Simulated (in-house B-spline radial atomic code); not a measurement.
Whole-atom quantities along the 87-electron series, configuration [Rn] 5f1. Computed with an all-electron radial atomic-structure program (B-spline basis): non-relativistic Hartree-Fock, average of the configuration, point nuclei.

This level leaves out relativity, spin-orbit splitting included, which matters for heavy ions.

| ion | Z | E/Z² (Eh) | Σ<r²> (bohr²) | n(0)/Z³ (bohr⁻³) | Lamb diamagnetic shielding (ppm) | repulsion over attraction |
| --- | --- | --- | --- | --- | --- | --- |
| Th3+ | 90 | -3.0072 | 55.712 | 0.72112 | 11386.1 | 0.15613 |
| Pa4+ | 91 | -3.0195 | 50.81 | 0.72142 | 11548.3 | 0.1553 |
| U5+ | 92 | -3.0316 | 46.769 | 0.72172 | 11710.1 | 0.15444 |
| Np6+ | 93 | -3.0436 | 43.347 | 0.72202 | 11871.7 | 0.15356 |

Timing: 4 timed runs behind this took 0.1 to 0.16 s of wall time each, on one thread (processor not recorded).
